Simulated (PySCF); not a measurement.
Compound: C₆H₁₁F₃Si.
InChI=1S/C6H11F3Si/c1-6(2,3)10-5(9)4(7)8/h10H2,1-3H3

Torsions of this conformer, `[CH3:1][C:2]([CH3:3])([CH3:4])[SiH2:5][C:6]([F:7])=[C:8]([F:9])[F:10]`: C1–C2–Si5–C6 -62°, C2–Si5–C6–F7 -69°.

The closed-shell ground state was solved at several levels (PySCF, density fitting, gas phase, non-relativistic). The structure is a single PBE0-D3(BJ)/def2-SVP conformer in the gas phase; no vibrational or solvent corrections.

```json
{"level": "B3LYP/pcSseg-1", "basis functions": "232", "HOMO (eV)": "-7.07", "LUMO (eV)": "-0.34", "gap (eV)": "6.73", "dipole (D)": "1.73"}
{"level": "PBE0/pcSseg-1", "basis functions": "232", "HOMO (eV)": "-7.29", "LUMO (eV)": "-0.12", "gap (eV)": "7.17", "dipole (D)": "1.75"}
```

(1) Estimate the row for CAM-B3LYP/def2-SVPD, a basis of 301 functions; the other rows only guide the guess.

(2) Over all these levels, which gives the widest orbital gap and which the narrowest?

(3) How far do the dipole and the HOMO energy spread over the levels?

Results:

(1) HOMO -8.76 eV, LUMO 0.82 eV, gap 9.58 eV, dipole 1.91 D.

(2) CAM-B3LYP/def2-SVPD (range-separated hybrid) has the widest, 9.58 eV, and B3LYP/pcSseg-1 (global hybrid, 20 % exact exchange) the narrowest, 6.73 eV. Functional and basis both differ between the two, so the spread mixes both effects.

(3) The dipole runs from 1.73 to 1.91 D (mean 1.80 D) and the HOMO from -8.76 to -7.07 eV.

Wall-clock times with 21 atoms in the input: B3LYP/pcSseg-1 NMR shielding, 51 s; PBE0/pcSseg-1 NMR shielding, 53 s; TDDFT CAM-B3LYP/def2-SVPD, 7.1 min. They ran on one thread of Arm Neoverse V2. This isn't a like-for-like benchmark. The hosts were shared, so the times are rough.
